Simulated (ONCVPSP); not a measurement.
**PBEsol ONCV dataset for tungsten, scalar-relativistic all-electron reference.**

ONCVPSP 4.0.1 input, shortened (lines: element, Z, core and valence counts, functional; n l f; lmax; l rc ep ncon nbas qcut; lloc lpopt rc5 dvloc0; l nproj debl; icmod fcfact rcfact), PBEsol, scalar-relativistic:

```
  W 74.00   11    3  -116133      upf
    1    0    2.00
    2    0    2.00
    2    1    6.00
    3    0    2.00
    3    1    6.00
    3    2   10.00
    4    0    2.00
    4    1    6.00
    4    2   10.00
    5    0    2.00
    5    1    6.00
    4    3   14.00
    5    2    4.00
    6    0    2.00
    3
    0    2.60    0.00    5    9    2.60
    1    2.15    0.14    4    8    4.50
    2    1.60    0.00    4    8    6.50
    3    1.00    0.00    3    7   15.20
    4    5    0.70    0.00
    0    2    1.70
    1    2    0.90
    2    2    3.00
    3    2    1.90
    0    0.00    0.00
```

All-electron outer shells of the reference configuration (PBEsol, scalar-relativistic, ld1.x):

| shell | level (eV) | outermost node (bohr) | outermost maximum (bohr) |
| --- | --- | --- | --- |
| 5p | -43.22 | 0.57 | 1.09 |
| 4f | -33.24 | – | 0.43 |
| 6s | -5.75 | 1.28 | 2.64 |
| 5d | -4.51 | 0.63 | 1.49 |

**Question.** Does the generator finish with these settings?

**Answer.** No. ONCVPSP 4.0.1 stopped with "optimize: ERROR ps0norm > uunorm, code will stop": the continuity conditions at rc already need more norm inside rc than the all-electron wave has, so norm conservation cannot be met. It happened in the p channel.

Run time: the ONCVPSP run behind this lasted 1.1 s of wall time on one thread (processor not recorded).
